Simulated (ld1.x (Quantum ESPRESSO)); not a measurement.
## Building the PAW potential for xenon (LDA (PZ), scalar-relativistic).

* Element: xenon
* Generator: ld1.x (Quantum ESPRESSO) 7.5
* Type: PAW
* Functional: LDA (PZ)
* Relativity: scalar-relativistic
* Frozen core: [Kr]
* Valence charge: 18
* Reference configuration: 4d10 5s2 5p6
* Partial waves: 5s (bound): rcut 1.05, rcutus 1.45 bohr; 5s channel at -0.6 Ry: rcut 1.05, rcutus 1.45 bohr; 5p (bound): rcut 1.70, rcutus 2.30 bohr; 5p channel at 1.8 Ry: rcut 1.70, rcutus 2.30 bohr; 4d (bound): rcut 0.80, rcutus 0.90 bohr; 4d channel at -1.15 Ry: rcut 0.80, rcutus 0.90 bohr
* Local potential: all-electron potential smoothed inside 1.15 bohr (lloc = -1)
* Core correction: Bessel-smoothed model core inside 0.85 bohr
* Augmentation charge: PSQ, inside the norm-conserving radii

All-electron outer shells of the reference configuration (LDA (PZ), scalar-relativistic, ld1.x):

```json
{"shell": "4s", "level (eV)": "-196.99", "outermost node (bohr)": "0.36", "outermost maximum (bohr)": "0.66"}
{"shell": "4p", "level (eV)": "-141.02", "outermost node (bohr)": "0.36", "outermost maximum (bohr)": "0.69"}
{"shell": "4d", "level (eV)": "-59.45", "outermost node (bohr)": "0.34", "outermost maximum (bohr)": "0.75"}
{"shell": "5s", "level (eV)": "-19.98", "outermost node (bohr)": "0.85", "outermost maximum (bohr)": "1.63"}
{"shell": "5p", "level (eV)": "-8.39", "outermost node (bohr)": "0.92", "outermost maximum (bohr)": "1.91"}
```

Q: Does the generator finish with these settings?

A: No. ld1.x (Quantum ESPRESSO) 7.5 stopped with "run_pseudo: Errors in PS-KS equation": the pseudo-atom solver did not find the valence states with the expected number of nodes, which is the usual sign of a ghost state. Before that it printed "Warning: n=1, l=0 expected 0 nodes, found 1".

Run time: the calculation behind this lasted 1 s of wall time on one thread (processor not recorded).
